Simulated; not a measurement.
Ru2+, configuration [Ar] 3d10 4s2 4p5 4d7 (not the ground configuration). Method: scalar-relativistic Kohn-Sham, PBE, spin-polarised, spherical densities, point nucleus; open shells are filled with parallel spins first (spin-orbit coupling, left out, can overturn this in heavy ions); computed with a radial shooting solver on a logarithmic mesh with Libxc functionals.

Unscreened Slater integrals over Kohn-Sham orbitals (hartree). They are taken over the spin-up orbitals.

integral,value
"F0(4d,4d)",0.61235
"F2(4d,4d)",0.30647
"F4(4d,4d)",0.20030
"F0(4d,4p)",0.69088
"F2(4d,4p)",0.33904
"G1(4d,4p)",0.42371
"G3(4d,4p)",0.25876
"F0(4d,4s)",0.71315
"G2(4d,4s)",0.30751
"F0(4p,4p)",0.80832
"F2(4p,4p)",0.42511
"F0(4p,4s)",0.84483
"G1(4p,4s)",0.57361
"F0(4s,4s)",0.88747

Derived for the open shells (J is the average intra-shell exchange parameter used in DFT+U). 4p: J = F2/5 = 0.08502 hartree. 4d: Racah B = F2/49 - 5 F4/441 = 0.003984 hartree, C = 35 F4/441 = 0.01590 hartree, C/B = 3.99, F4/F2 = 0.654, J = (F2 + F4)/14 = 0.03620 hartree.

Run time: the run behind this took 0.21 s of wall time on one thread of Intel Xeon Platinum 8488C. The host was shared, so the time is rough.
